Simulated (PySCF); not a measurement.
Isomers of CH5BN2. All species are isolated molecules in the gas phase. One relaxed conformer stands for each flexible species; it need not be the lowest. Strings in code marks are SMILES. All members: neutral, multiplicity 1. Level: PBE-D3(BJ)/def2-TZVP // B3LYP-D3(BJ)/def2-TZVP (PySCF). Delta-SCF ions had no search for a lower state.  The removal energy is E(N − 1 electrons) − E(N electrons) at the parent's geometry; ε(HOMO) is measured against the vacuum level.

```csv
species,−ε(HOMO) (eV),vertical ionisation energy (Delta-SCF) (eV)
"`C=NBN` (C–N–B–N torsion -91°, N–B–N–H torsion -173°)",5.43,8.72
`[H]/N=B/NC` (C–N–B–N torsion 81°),5.47,8.82
"`B=NCN` (B–N–C–N torsion -12°, N–C–N–H torsion -177°)",5.53,8.97
"`[H]/N=C\BN` (N–C–B–N torsion -180°, C–B–N–H torsion 0°)",5.60,9.28
"`[H]/N=C(\B)N` (H–B–C–N torsion -122°, N–C–N–H torsion 7°)",5.99,withheld
"`[H]/N=C/NB` (H–B–N–C torsion 0°, B–N–C–N torsion 0°)",6.36,9.99
```

Q: Fit vertical ionisation energy (Delta-SCF) = a + b·x to the 5 complete rows by least squares, with x = −ε(HOMO) in eV. Give a, b and the rms residual, and predict the withheld value.

A: Means of the 5 rows: x̄ = 5.678, ȳ = 9.156 eV. Σ(x − x̄)² = 0.59788 and Σ(x − x̄)(y − ȳ) = 0.76466, so b = 1.279 and a = ȳ − b·x̄ = 1.894 eV. The rms residual is 0.119 eV. At x = 5.99 the line gives 9.56 eV. The run for `[H]/N=C(\B)N` (H–B–C–N torsion -122°, N–C–N–H torsion 7°) gave 9.33 eV, so the line is off by 0.23 eV, within twice the rms residual.

Codes: PySCF.
